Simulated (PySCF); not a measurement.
# Diatomics of Br with the sixth-period p block

CCSD(T) with double-zeta basis sets in PySCF, for the lowest determinant that a PBE0 search found; no spin–orbit coupling. De refers to high-spin ground-configuration atoms.

```json
{"M": "Tl", "basis": "def2-SVP", "reference, frozen orbitals": "RHF, 13", "state (unpaired electrons)": "singlet (closed shell)", "Re (Å)": "2.678", "ωe (cm⁻¹)": "196", "De (eV)": "3.67"}
{"M": "Pb", "basis": "def2-SVP", "reference, frozen orbitals": "UHF, 13", "state (unpaired electrons)": "doublet (π ↑)", "Re (Å)": "2.652", "ωe (cm⁻¹)": "213", "De (eV)": "2.94"}
{"M": "Bi", "basis": "def2-SVP", "reference, frozen orbitals": "UHF, 13", "state (unpaired electrons)": "triplet (π ↑↑)", "Re (Å)": "2.640", "ωe (cm⁻¹)": "220", "De (eV)": "2.09"}
{"M": "At", "basis": "def2-SVP", "reference, frozen orbitals": "RHF, 13", "state (unpaired electrons)": "singlet (closed shell)", "Re (Å)": "2.639", "ωe (cm⁻¹)": "223", "De (eV)": "1.59"}
```

The shortest bond is that of AtBr (2.639 Å), the longest that of TlBr (2.678 Å). TlBr is bound most strongly (3.67 eV) and AtBr least (1.59 eV).

The state changes along the series, so neighbouring rows are not always alike in their bonding.

Correlated steps freeze 13 core orbitals. Correlated levels converge slowly with the basis: in double zeta they bind strong bonds too weakly, by up to about 1 eV, and carry superposition errors of some tenths. Spin–orbit coupling is left out, which matters for elements this heavy, above all for dissociation energies. Where the molecule has an RHF reference, its open-shell atoms are computed with UHF. States were picked by a PBE0 search and need not be the measured ground states.
